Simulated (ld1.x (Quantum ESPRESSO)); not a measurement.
# Pseudopotential generation for Si: PAW, revPBE, scalar-relativistic.

The input file (ld1.x (Quantum ESPRESSO) 7.5):

```
&input
   title='Si', zed=14., rel=1, dft='REVPBE', iswitch=3,
   config='[Ne] 3s2 3p2 3d-2',
   nld=3, rlderiv=1.70, eminld=-3.0, emaxld=5.0, deld=0.02
 /
 &inputp
   pseudotype=3, lpaw=.true., tm=.true., lloc=-1, rcloc=1.40,
   nlcc=.true., new_core_ps=.true., rcore=0.75,
   which_augfun='GAUSS', rmatch_augfun=1.00,
   file_pseudopw='Si.UPF', file_wfcaegen='ae.wfc', file_wfcncgen='nc.wfc', file_beta='beta', file_chi='chi', file_wfcusgen='us.wfc'
 /
5
3S  1  0   2.00   0.00  1.20  1.55  0.0
3S  1  0   0.00   1.15  1.20  1.55  0.0
3P  2  1   2.00   0.00  1.35  1.55  0.0
3P  2  1   0.00   2.00  1.35  1.55  0.0
3D  3  2  -2.00   0.10  1.20  1.55  0.0
 &test
   configts(1)='3s2 3p2'
 /
```

Command:

```bash
ld1.x < Si.in > Si.out
```

The program printed (shortened: banner, matrices, multipoles, cross overlaps and the repeated all-electron block are left out):

```
Program LD1 v.7.5

     !!!!!!!!!!!!!!!!!!! WARNING !!!!!!!!!!!!!!!!!!!!!!!
     Message from routine ld1_readin:
     US requires at least two energies per channel 3D
     !!!!!!!!!!!!!!!!!!!!!!!!!!!!!!!!!!!!!!!!!!!!!!!!!!!
     --------------------------- All-electron run ----------------------------

     Si
     scalar relativistic calculation

     atomic number is 14.00
     dft =REVPBE   lsd =0 sic =0 latt =0  beta=0.20 tr2=1.0E-14
     Exchange-correlation= REVPBE
                           (   1   4   4   4   0   0   0)
     mesh =1141 r(mesh) = 100.57892 a.u. xmin = -7.00 dx = 0.01250
     1 Ry =  13.60569312 eV, c = 137.03599908

     n l     nl                  e(Ry)          e(Ha)          e(eV)
     1 0     1S 1( 2.00)      -131.2932       -65.6466     -1786.3346
     2 0     2S 1( 2.00)       -10.2614        -5.1307      -139.6139
     2 1     2P 1( 6.00)        -7.0211        -3.5105       -95.5263
     3 0     3S 1( 2.00)        -0.7925        -0.3962       -10.7821
     3 1     3P 1( 2.00)        -0.2984        -0.1492        -4.0606

     final scf error:  3.3E-15 reached in  26 iterations

     Etot =    -579.857685 Ry,    -289.928843 Ha,   -7889.365722 eV

     Ekin =     581.290582 Ry,     290.645291 Ha,    7908.861281 eV
     Encl =   -1383.967358 Ry,    -691.983679 Ha,  -18829.835159 eV
     Eh   =     264.309492 Ry,     132.154746 Ha,    3596.113843 eV
     Exc  =     -41.490403 Ry,     -20.745201 Ha,    -564.505687 eV

     normalization and overlap integrals

     s(1S/1S) =  1.000000  <r> =   0.1112  <r2> =    0.0167  r(max) =   0.0723
     s(2S/2S) =  1.000000  <r> =   0.5674  <r2> =    0.3848  r(max) =   0.4543
     s(2P/2P) =  1.000000  <r> =   0.5373  <r2> =    0.3643  r(max) =   0.3861
     s(3S/3S) =  1.000000  <r> =   2.1671  <r2> =    5.4672  r(max) =   1.7967
     s(3P/3P) =  1.000000  <r> =   2.7944  <r2> =    9.4157  r(max) =   2.1672

     ------------------------ End of All-electron run ------------------------

     --------------------- Generating PAW atomic setup --------------------

      Generating local potential from pseudized AE potential:
      Matching radius rcloc =   1.4000

      Local pseudo, rcloc= 1.399 Estimated cut-off energy=    11.83 Ry

      Computing core charge for nlcc:

       r > 0.76 : true rho core
      Core charge pseudized with two Bessel functions
      Integrated core pseudo-charge :   7.65
      Wfc-us  3S rcutus= 1.546  Estimated cut-off energy=    17.65 Ry
      Wfc-us  3S rcutus= 1.546  Estimated cut-off energy=    20.47 Ry
      Wfc-us  3P rcutus= 1.546  Estimated cut-off energy=    29.57 Ry
      Wfc-us  3P rcutus= 1.546  Estimated cut-off energy=    32.96 Ry
      Wfc-us  3D rcutus= 1.546  Estimated cut-off energy=    43.81 Ry

     Required augmentation: GAUSS   radius:    1.000000
     Message from routine us2paw:
     GAUSS augmentation functions are ususally harder than BESSEL; use BESSEL instead unless you have discontinuity in local potential

     Estimated PAW energy =  -46.527111 Ryd

     ------------------- End of pseudopotential generation -------------------

     Computing logarithmic derivative in   1.69844
     Computing logarithmic derivative in   1.69844
     Computing the partial wave expansion
     R is outside the sphere for l=    0 j= 0.00
     R is outside the sphere for l=    0 j= 0.00
     R is outside the sphere for l=    1 j= 0.00
     R is outside the sphere for l=    1 j= 0.00
     R is outside the sphere for l=    2 j= 0.00

     ---------------------- Testing the pseudopotential ----------------------

     Si
     scalar relativistic calculation

     atomic number is 14.00   valence charge is  4.00
     dft = SLA  PW   REVX PBC   lsd =0 sic =0 latt =0  beta=0.20 tr2=1.0E-14
     mesh =1141 r(mesh) = 100.57892 xmin = -7.00 dx = 0.01250

     n l     nl             e AE (Ry)        e PS (Ry)    De AE-PS (Ry)
     1 0     3S   1( 2.00)       -0.79247       -0.79247        0.00001
     2 1     3P   1( 2.00)       -0.29845       -0.29845       -0.00000

     eps = 1.1E-15  iter =  3

     Etot =    -579.857685 Ry,    -289.928843 Ha,   -7889.365722 eV
     Etotps =   -46.527115 Ry,     -23.263558 Ha,    -633.033649 eV

     Ekin =      10.220099 Ry,       5.110049 Ha,     139.051527 eV
     Encl =     -21.139412 Ry,     -10.569706 Ha,    -287.616347 eV
     Ehrt =       5.882597 Ry,       2.941299 Ha,      80.036811 eV
     Ecxc =     -41.490399 Ry,     -20.745200 Ha,    -564.505641 eV
     (Ecc =     -18.746710 Ry,      -9.373355 Ha,    -255.061989 eV)

     ---------------------- End of pseudopotential test ----------------------
```

Generation and configuration tests took about 0.59 s on one core of a shared server CPU.
